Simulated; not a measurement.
Input (CCSD(T)/aug-cc-pVDZ):

Input:
```yaml
crystal:
  periodic: [false, false, false]
  atoms:
    - {symbol: C, position_ang: [3.74306501, -0.01823666, 0.06935374]}
    - {symbol: C, position_ang: [2.38821145, -0.71716320, 0.00502753]}
    - {symbol: C, position_ang: [1.21189019, 0.25537609, 0.03509284]}
    - {symbol: C, position_ang: [-0.14843019, -0.43377566, -0.02565932]}
    - {symbol: C, position_ang: [-1.32158030, 0.54186008, 0.00207876]}
    - {symbol: C, position_ang: [-2.67192091, -0.16191639, -0.07477716]}
    - {symbol: O, position_ang: [-3.77155407, 0.63950871, -0.02081190]}
    - {symbol: H, position_ang: [3.87277495, 0.66522224, -0.77326176]}
    - {symbol: H, position_ang: [3.83943929, 0.56782640, 0.98651228]}
    - {symbol: H, position_ang: [4.56506867, -0.73585284, 0.04521044]}
    - {symbol: H, position_ang: [2.33080037, -1.32264541, -0.90545306]}
    - {symbol: H, position_ang: [2.29705196, -1.41763593, 0.84164758]}
    - {symbol: H, position_ang: [1.29989893, 0.95545021, -0.80310198]}
    - {symbol: H, position_ang: [1.26852006, 0.86377935, 0.94450829]}
    - {symbol: H, position_ang: [-0.23548767, -1.13328474, 0.81389477]}
    - {symbol: H, position_ang: [-0.20193427, -1.04430603, -0.93440076]}
    - {symbol: H, position_ang: [-1.29354279, 1.14324230, 0.91488396]}
    - {symbol: H, position_ang: [-1.24726329, 1.24028420, -0.83655495]}
    - {symbol: H, position_ang: [-2.78787561, -0.87587842, 0.76830545]}
    - {symbol: H, position_ang: [-2.74242954, -0.81913650, -0.96239355]}
basis:
  gaussian:
    orbitals: aug-cc-pVDZ
magnetization: {spin_polarized: true, initial_magnetization: 1}
correlation: {method: ccsd_t, electrons: outside_noble_gas}
output: {forces: true}
```

Output:

```
Functional definition: HF
integrals: 4.36 GiB planned
2738 factors; integrals over basis functions are off by at most 6.9e-4 eV
1.59 GiB of device memory are held for the factors and their scratch space
mean field: 2.16 GiB planned
mean field evaluation 1: about -8416.9246 eV, gradient 3.5e1 eV
mean field evaluation 2: about -8416.9252 eV, gradient 3.5e1 eV
mean field evaluation 4: about -8425.1575 eV, gradient 5.2e0 eV
mean field evaluation 8: about -8425.6691 eV, gradient 1.1e-1 eV
mean field evaluation 16: about -8425.6714 eV, gradient 2.8e-6 eV
mean field evaluation 32: about -8425.6700 eV, gradient 3.1e-2 eV
mean field evaluation 64: about -8425.4708 eV, gradient 1.9e0 eV
mean field -8425.67141854 eV, -309.6377135063 hartree, gradient 2.8e-6 eV, S^2 0.760243; 5 other end points of the search recorded, 0 dependent functions left out
determinant -8425.67141854 eV, -309.6377135063 hartree, with singles and doubles -8456.78561875 eV, -310.7811392740 hartree
determinant -8425.53174252 eV, -309.6325805069 hartree, with singles and doubles -8456.61535713 eV, -310.7748822746 hartree
determinant -8425.67141854 eV, -309.6377135063 hartree, with singles and doubles -8456.73290403 eV, -310.7792020435 hartree
determinant -8425.53174252 eV, -309.6325805069 hartree, with singles and doubles -8456.56546935 eV, -310.7730489326 hartree
7 core orbitals not correlated
reference -8425.67141854 eV, -309.6377135063 hartree; 22, 21 occupied and 249, 250 virtual orbitals, 2738 factors
densities: 49.13 GiB planned
second order -28.46958405 eV of doubles, -0.00000000 eV of singles
coupled cluster: 34.29 GiB planned
cycle   1  -31.06148867 eV  change   -3.2e-6 eV  update   4.8e-6
cycle   2  -31.06149080 eV  change   -2.1e-6 eV  update   3.5e-6
cycle   3  -31.06149575 eV  change   -5.0e-6 eV  update   2.7e-6
cycle   4  -31.06149640 eV  change   -6.5e-7 eV  update   1.2e-6
cycle   5  -31.06149677 eV  change   -3.7e-7 eV  update   1.1e-6
cycle   6  -31.06149684 eV  change   -6.7e-8 eV  update   9.8e-7
coupled cluster: 49.38 GiB planned
cycle   1  -31.06150769 eV  update   9.9e-7
cycle   2  -31.06151034 eV  change   -2.6e-6 eV  update   9.0e-7
cycle   3  -31.06151110 eV  change   -7.6e-7 eV  update   8.8e-7
cycle   4  -31.06151162 eV  change   -5.2e-7 eV  update   8.6e-7
cycle   5  -31.06151103 eV  change    5.9e-7 eV  update   8.1e-7
cycle   6  -31.06151071 eV  change    3.2e-7 eV  update   5.8e-7
cycle   7  -31.06151094 eV  change   -2.3e-7 eV  update   3.2e-7
cycle   8  -31.06151089 eV  change    5.0e-8 eV  update   1.6e-7
cycle   9  -31.06151078 eV  change    1.1e-7 eV  update   7.6e-8
cycle  10  -31.06151076 eV  change    2.1e-8 eV  update   3.8e-8
perturbative correction -1.01557136 eV, -0.0373215591 hartree
the calculation of the forces begins
densities: 28.69 GiB planned
1.33 GiB of device memory are held for the factors and their scratch space
Total energy: -8457.74850066 eV, -310.8165245315 hartree
Atom 0 at     3.743065    -0.018237     0.069354 Å, force    -0.069753    -0.001258    -0.001718 eV/Å
Atom 1 at     2.388211    -0.717163     0.005028 Å, force    -0.024299     0.022107     0.001740 eV/Å
Atom 2 at     1.211890     0.255376     0.035093 Å, force     0.000455    -0.028710    -0.000789 eV/Å
Atom 3 at    -0.148430    -0.433776    -0.025659 Å, force    -0.008928     0.017509    -0.001799 eV/Å
Atom 4 at    -1.321580     0.541860     0.002079 Å, force    -0.024090    -0.001718    -0.004830 eV/Å
Atom 5 at    -2.671921    -0.161916    -0.074777 Å, force     0.529792    -0.453179    -0.045712 eV/Å
Atom 6 at    -3.771554     0.639509    -0.020812 Å, force    -0.760295     0.583405     0.047161 eV/Å
Atom 7 at     3.872775     0.665222    -0.773262 Å, force     0.045050     0.295291    -0.381843 eV/Å
Atom 8 at     3.839439     0.567826     0.986512 Å, force     0.029781     0.251404     0.413157 eV/Å
Atom 9 at     4.565069    -0.735853     0.045210 Å, force     0.354514    -0.324094    -0.011132 eV/Å
Atom 10 at     2.330800    -1.322645    -0.905453 Å, force    -0.027871    -0.250462    -0.405067 eV/Å
Atom 11 at     2.297052    -1.417636     0.841648 Å, force    -0.042770    -0.292885     0.374382 eV/Å
Atom 12 at     1.299899     0.955450    -0.803102 Å, force     0.035375     0.300537    -0.382609 eV/Å
Atom 13 at     1.268520     0.863779     0.944508 Å, force     0.021350     0.259013     0.412748 eV/Å
Atom 14 at    -0.235488    -1.133285     0.813895 Å, force    -0.035217    -0.298503     0.380870 eV/Å
Atom 15 at    -0.201934    -1.044306    -0.934401 Å, force    -0.019408    -0.258279    -0.411311 eV/Å
Atom 16 at    -1.293543     1.143242     0.914884 Å, force     0.017717     0.252881     0.413742 eV/Å
Atom 17 at    -1.247263     1.240284    -0.836555 Å, force     0.044730     0.298499    -0.380790 eV/Å
Atom 18 at    -2.787876    -0.875878     0.768305 Å, force    -0.049003    -0.192336     0.305518 eV/Å
Atom 19 at    -2.742430    -0.819137    -0.962394 Å, force    -0.017130    -0.179221    -0.321719 eV/Å
Dipole moment:     0.386584    -0.249145    -0.002355 e Å
```
